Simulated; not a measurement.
The gradient vanishes at this geometry of Cl2H2O2Si2 (drawn as Cl[Si]1(Cl)O[SiH2]O1) (point group C2v).

```xyz
8

Cl     2.6085     1.5163     0.0000
Si     1.1645     0.0000     0.0000
Cl     2.6085    -1.5163     0.0000
O     -0.0999    -1.1452     0.0000
Si    -1.3930     0.0000     0.0000
O     -0.0999     1.1452     0.0000
H     -2.3943    -1.1419     0.0000
H     -2.3943     1.1419     0.0000
```
Charge 0, spin multiplicity 1.

Task: Is this stationary point a minimum or a saddle point for PBE/def2-TZVP, restricted? Give the evidence from the Hessian.

Result: Saddle of order 2, 738i, 168i cm⁻¹. Harmonic wavenumbers (cm⁻¹): 738i, 168i, 132, 210, 240, 378 (the lowest ones). The lowest imaginary mode moves mainly H7, H8. Stepping along it and relaxing lowers the energy by 370.2 kJ/mol: the bonds are kept (that point against this one: Cl–Si 2.03 against 2.09 Å; sorted bond angles differing by up to 62°), and the point group is then C2v (minimum).
